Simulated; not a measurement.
The mean radii <r> (bohr) of the occupied orbitals of an atom or ion are listed with their occupations. Calculated with a radial shooting solver on a logarithmic mesh with Libxc functionals: Dirac Kohn-Sham, exchange-only PBE, spin-unpolarised, spherical densities, finite nucleus; Fermi nuclear charge, rms radius of each element as measured or else 0.836 A^(1/3) + 0.57 fm.

orbital  occ.      <r>
1s1/2       2  0.01321
2s1/2       2  0.05357
2p1/2       2  0.04307
2p3/2       2  0.05303

Name the element and its charge. Open shells, if any, fill j = l - 1/2 first.

Answer. Z = 94, plutonium, charge +86: Pu86+ in [He] 2s2 2p4. The 1s radius gives Z: for a bare nucleus <r> = (2 gamma + 1)/(2Z) with gamma = sqrt(1 - (Z/c)^2), 0.01306 bohr for Z = 94, and screening makes it slightly larger (0.01321 here). The occupations add up to 8, and the charge is Z minus that.

Run time: the calculation behind this needed 0.05 s of wall time on one thread (processor not recorded).
